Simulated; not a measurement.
Reactions of `S[SiH2][GaH2]`.

Computed with an electronic-structure code on PBE0-D4/def2-TZVP structures; ΔE is electronic, products minus reactants. CCSD(T)/CBS adds triple-zeta CCSD(T) − MP2 to the extrapolated MP2 energy (def2 sets, frozen cores). This one scheme is used for every species. DFT in def2-TZVPP. Elements past krypton have def2 core potentials. For Ga, In outer-core shells are correlated without core-valence functions, which leaves a few kJ/mol of doubt a bond. Scalar relativity is left out up to krypton. One conformer a species, not always the lowest.

| reaction | CCSD/CBS(def2) (kcal/mol) | r2SCAN-D4 (kcal/mol) | B2PLYP (kcal/mol) | CCSD(T)/CBS(def2) (kcal/mol) |
| --- | --- | --- | --- | --- |
| `S[SiH2][GaH2]` + `BN` → `B[NH][GaH2]` + `[SiH3]S` | -7.1 | -4.6 | -7.1 | -6.9 |
| `S[SiH2][GaH2]` + H₂O → `O[SiH2]S` + `[GaH3]` | -19.3 | -19.3 | -21.2 | -18.5 |
| `S[SiH2][GaH2]` + HCl → `S[SiH2]Cl` + `[GaH3]` | -19.2 | -19.0 | -20.1 | -18.7 |
| `S[SiH2][GaH2]` + CH₃OH → `O[CH2][GaH2]` + `[SiH3]S` | 11.0 | 12.9 | 10.9 | 11.3 |
| `S[SiH2][GaH2]` + H₂ → `[GaH3]` + `[SiH3]S` | -0.9 | 1.3 | -1.7 | 0.5 |
| `S[SiH2][GaH2]` + ethylene → `C=[CH][GaH2]` + `[SiH3]S` | 3.7 | 5.5 | 3.6 | 3.8 |
| `S[SiH2][GaH2]` + `O[SiH](S)Cl` → `S[SiH](Cl)[O][GaH2]` + `[SiH3]S` | -19.0 | -17.4 | -19.8 | -18.7 |
| `S[SiH2][GaH2]` + `SCOBCl` → `SCO[SiH2]S` + `Cl[BH][GaH2]` | 16.3 | 18.6 | 18.0 | 16.5 |
| `S[SiH2][GaH2]` + `O[SiH2][SiH3]` → `[SiH3][SiH2]O[SiH2]S` + `[GaH3]` | -24.7 | -23.2 | -24.6 | -24.1 |
| `S[SiH2][GaH2]` + `[CH3][In]([NH2])[OH]` → `[CH3][In]([OH])[GaH2]` + `N[SiH2]S` | -21.3 | -21.5 | -22.2 | -20.5 |

Largest T1 diagnostic: 0.015, for `[CH3][In]([OH])[GaH2]`.

Wall times of runs on species here (2 to 13 atoms): PBE0-D4/def2-TZVPP single point (24 runs), 0.05 to 6 s each on 2 to 4 threads; PBE0-D4/def2-TZVP vibrational analysis (21 runs), 0.15 s to 2.6 min each on 2 to 4 threads, plus one NVIDIA H100 GPU for one of the runs. They ran on various AMD EPYC, Arm Neoverse and Intel Xeon processors (where recorded). Some hosts and some GPUs were shared, so the times are rough. The program was a development build.
